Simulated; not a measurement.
Results of a calculation; reference values are marked as such.
Numerical settings for the astatine ion At26+, [Kr] 4d10 4f13. Code: a radial shooting solver on a logarithmic mesh with Libxc functionals. Model: scalar-relativistic Kohn-Sham, LDA (Slater exchange, Perdew-Wang correlation), spin-unpolarised, spherical densities, point nucleus. The defaults (mesh step 0.008 in ln r, mesh end at 40 bohr or more with all orbitals vanishing there, Anderson mixing 0.5 over 9 steps, residual threshold near 1e-9 with the energy settled to 1e-9 hartree or 1e-11 of itself, here a cap of 99 iterations) give E = -22561.342 hartree and 4f at -871.03 eV in 14 iterations. Run on one thread of a shared host, so times are rough (Arm Neoverse V1): 0.13 s of CPU time, 0.13 s wall, 14 iterations on 2476 mesh points. Changes against that run (0 stands for a change within the tolerance of the run):

| setting | iterations | converged | E (mhartree) | e(4f) (meV) | CPU (s) |
|---|---|---|---|---|---|
| mesh step in ln r 0.012 | 14 | yes | 0 | 0 | 0.09 |
| mesh step in ln r 0.03 | 14 | yes | +0.0144 | -0.00541 | 0.04 |
| mesh step in ln r 0.02 | 14 | yes | +0.00124 | 0 | 0.06 |
| mesh end (bohr) 2 | 14 | yes | +0.0151 | +0.272 | 0.12 |
| mesh end (bohr) 5 | 14 | yes | 0 | 0 | 0.13 |
| residual threshold 1e-05 | 11 | yes | 0 | -0.153 | 0.11 |
| residual threshold 0.1 | 11 | yes | 0 | -0.153 | 0.11 |
| mixing 0.01 | 21 | yes | 0 | 0 | 0.19 |
| linear mixing, mixing 0.05 | 99 | no | -22.1 | -1.95e+03 | 0.86 |
| linear mixing, mixing 0.2 | 93 | yes | 0 | 0 | 0.65 |
| mixing history 20 | 22 | yes | 0 | 0 | 0.18 |
| iteration cap 2 | 2 | no | +8.14e+04 | -5.87e+05 | 0.02 |

No run marked as converged misses the energy by more than 1 mhartree. A mesh that ends early acts as a hard wall.
